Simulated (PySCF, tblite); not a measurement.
Isomers of [C7H14P]+ (charge +1), one GFN2-xTB conformer each. Single-point energies are computed at PBE0/pcSseg-1 (PySCF, gas phase, no added dispersion term), electronic only.

Task: Rank them by PBE0/pcSseg-1 energy, lowest first (kJ/mol).
A. `[CH3:1][CH2:2][CH2:3][P@@H+:4]1[CH:5]=[C:6]1[CH2:7][CH3:8]` (charge +1) with C1–C2–C3–P4 -57°, C2–C3–P4–C5 169°, C5–C6–C7–C8 1°
B. `[CH2:1]=[CH:2][C@@H:3]1[CH2:4][CH2:5][C@H:6]([CH3:7])[PH2+:8]1` (charge +1) with C1–C2–C3–C4 -121°, C2–C3–C4–C5 -83°, C3–C4–C5–C6 -50°, C4–C5–C6–C7 162°, C5–C6–P8–C3 -16°
C. `[CH2:1]=[CH:2][C@@H:3]1[CH2:4][P@H+:5]([CH3:6])[C@H:7]1[CH3:8]` (charge +1) with C1–C2–C3–C4 -126°, C2–C3–C4–P5 -136°, C3–C4–P5–C6 134°, C4–P5–C7–C8 -134°, C2–C3–C7–P5 137°
D. `[CH2:1]=[CH:2][P@@H+:3]1[CH2:4][C@@H:5]([CH3:6])[C@H:7]1[CH3:8]` (charge +1) with C1–C2–P3–C4 -137°, C2–P3–C4–C5 -137°, P3–C4–C5–C6 -99°, C4–C5–C7–C8 -143°, C2–P3–C7–C5 136°
E. `CC1=C[P+](C)(C)CC1`
F. `C[P@+]12CC[C@H](CC1)C2`

Result: F (0.0), E (9.6), B (167.2), C (179.6), D (193.4), A (272.1).

As drawn, the highest has a three-membered ring, which the lowest lacks. Neighbours under 21 kJ/mol apart (C[P@+]12CC[C@H](CC1)C2 and CC1=C[P+](C)(C)CC1; C=C[C@@H]1CC[C@H](C)[PH2+]1 and C=C[C@@H]1C[P@H+](C)[C@H]1C; C=C[C@@H]1C[P@H+](C)[C@H]1C and C=C[P@@H+]1C[C@@H](C)[C@H]1C) can change places with a better method, another conformer or zero-point energy. GFN2-xTB itself gives, in the same order: 0.0, 49.0, 159.1, 194.8, 201.6, 313.6. Both levels put the same isomer lowest; measured from each level's own lowest isomer, the values differ by up to 41.5 kJ/mol (CCC[P@@H+]1C=C1CC: 313.6 against 272.1).

Task: Which frontier levels and rotational constants go with these structures?

Result: 
| SMILES | HOMO (eV, PBE0/pcSseg-1) | LUMO (eV) | A, B, C (MHz) |
| --- | --- | --- | --- |
| C[P@+]12CC[C@H](CC1)C2 | -13.12 | -3.55 | 2721, 1684, 1454 |
| CC1=C[P+](C)(C)CC1 | -11.96 | -4.69 | 2915, 1146, 1097 |
| C=C[C@@H]1CC[C@H](C)[PH2+]1 | -11.70 | -4.66 | 3025, 1131, 1001 |
| C=C[C@@H]1C[P@H+](C)[C@H]1C | -11.26 | -4.79 | 2872, 1074, 884.4 |
| C=C[P@@H+]1C[C@@H](C)[C@H]1C | -12.81 | -5.80 | 3090, 1104, 926.4 |
| CCC[P@@H+]1C=C1CC | -13.05 | -5.34 | 3281, 849.4, 728.9 |

Task: What happens when harmonic zero-point energies from GFN2-xTB frequencies are added?

Result: 
```
                      SMILES  ZPE (kJ/mol)  electronic (kJ/mol)  with ZPE (kJ/mol)
      C[P@+]12CC[C@H](CC1)C2         506.1                  0.0                3.6
          CC1=C[P+](C)(C)CC1         493.0                  9.6                0.0
 C=C[C@@H]1CC[C@H](C)[PH2+]1         493.4                167.2              158.0
 C=C[C@@H]1C[P@H+](C)[C@H]1C         489.7                179.6              166.7
C=C[P@@H+]1C[C@@H](C)[C@H]1C         493.1                193.4              184.0
           CCC[P@@H+]1C=C1CC         489.2                272.1              258.7
```

The zero-point energies span 16.9 kJ/mol. CC1=C[P+](C)(C)CC1 becomes the lowest.

Task: As an exercise, what shares would exp(−E/RT) give at 298.15 K from these electronic energies alone (no entropy, no degeneracies)?

Result: RT = 2.479 kJ/mol: C[P@+]12CC[C@H](CC1)C2 97.9 %, CC1=C[P+](C)(C)CC1 2.1 %, C=C[C@@H]1CC[C@H](C)[PH2+]1 under 0.1 %, C=C[C@@H]1C[P@H+](C)[C@H]1C under 0.1 %, C=C[P@@H+]1C[C@@H](C)[C@H]1C under 0.1 %, CCC[P@@H+]1C=C1CC under 0.1 %.

Wall times with 22 atoms in the input, where recorded: PBE0/pcSseg-1 NMR shielding in PySCF (6 runs), 39 s to 1.9 min each. They ran on one thread of Arm Neoverse V1 or Arm Neoverse V2 (where recorded). Some hosts were shared, so the times are rough.
